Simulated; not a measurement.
Values are calculated unless marked as measured or tabulated.
Species: U V. Configuration: [Rn] 5f1.75 7p0.25 (fractional occupations, a model configuration). Level of theory: scalar-relativistic Kohn-Sham, XLYP, spin-unpolarised, spherical densities, finite nucleus; Fermi nuclear charge, rms radius 5.8571 fm (a radial shooting solver on a logarithmic mesh with Libxc functionals).

Normalised radial functions P(r) = r R(r), r in bohr:

r	5s	5p
0.001197	0.1653	0.0071
0.001648	0.1987	0.0118
0.002251	0.2327	0.0193
0.0031	0.2649	0.0319
0.004235	0.2868	0.0515
0.005786	0.2885	0.0820
0.007968	0.2538	0.1288
0.01089	0.1678	0.1929
0.01499	0.0158	0.2757
0.02048	-0.1813	0.3585
0.02798	-0.3687	0.4058
0.03853	-0.4325	0.3516
0.05264	-0.2431	0.1344
0.07249	0.2048	-0.2371
0.09903	0.5892	-0.5372
0.1353	0.4383	-0.4313
0.1863	-0.3446	0.2063
0.2545	-0.8796	0.7793
0.3505	-0.2498	0.4643
0.4789	1.0021	-0.6223
0.6542	1.4931	-1.3680
0.9009	0.9379	-1.1224
1.231	0.2979	-0.4822
1.695	0.0425	-0.1030
2.316	0.0025	-0.0104
3.163	0.0000	-0.0004
4.357	0.0000	0.0000
5.952	0.0000	0.0000
8.196	0.0000	0.0000
11.2	0.0000	0.0000

5s: eigenvalue -350.58 eV, 4 radial nodes at r = 0.0154, 0.0635, 0.164, 0.373 bohr, <r> = 0.667 bohr, 90 % of the charge inside 0.940 bohr. 5p: eigenvalue -247.79 eV, 3 radial nodes at r = 0.0597, 0.171, 0.405 bohr, <r> = 0.750 bohr, 90 % of the charge inside 1.07 bohr.

Timing: the calculation behind this took 0.17 s of wall time on one thread of Arm Neoverse V2. The host was shared with other jobs, which can slow a run.
